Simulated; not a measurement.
Compare A (`[OH][Al]1[CH2][SiH]1O`) with its isomer B (`O=[CH][Al]([OH])[SiH3]`).

Computed with an electronic-structure code on PBE0-D4/def2-TZVP structures; ΔE is electronic, products minus reactants. CCSD(T)/CBS adds triple-zeta CCSD(T) − MP2 to the extrapolated MP2 energy (def2 sets, frozen cores). DFT in def2-TZVPP. Each species was taken in one conformer, which may not be the lowest.

Q: Which isomer does CCSD(T)/CBS put lower? Give the gap. (Estimate.)

A: the program gave: A, by 112.7 kJ/mol.

Q: Give E(B) − E(A) in kJ/mol with MP2/def2-TZVPP, BLYP-D4, HF/def2-TZVPP, B2PLYP, LDA (SPW92), PBE-D4, CCSD(T)/def2-TZVPP. (Best estimate.)

A: Computed: MP2/def2-TZVPP 124.7, BLYP-D4 80.9, HF/def2-TZVPP 67.8, B2PLYP 100.5, LDA (SPW92) 144.3, PBE-D4 106.7, CCSD(T)/def2-TZVPP 103.4. None reverses the order clearly.

Q: Does the order hold for the free energy at 298.15 K (harmonic terms from PBE0-D4)? (Best estimate.)

A: The calculation gave: Yes: G(B) − G(A) = +90.3 kJ/mol, for one conformer each. Modes under 60 cm⁻¹, often nearly free rotors, make the harmonic entropy too high.

Largest T1 diagnostic: 0.016.

At CCSD(T), def2-SVP lies −62.4 kJ/mol from the extrapolated value and def2-TZVPP −9.3 kJ/mol. From r2SCAN to r2SCAN0 (25 % exact exchange), in def2-TZVPP and without D4, E(B) − E(A) moves by +6.3 kJ/mol.

Wall-clock times of runs on species here (10 atoms): BLYP-D4/def2-TZVPP single point (2 runs), 1.1 to 2.3 s each; PBE0-D4/def2-TZVP vibrational analysis (2 runs), 73 s to 2.1 min each. They ran on 4 threads of Arm Neoverse V1 or Intel Xeon 6975P-C. The hosts were shared with other jobs. The program was a development build.
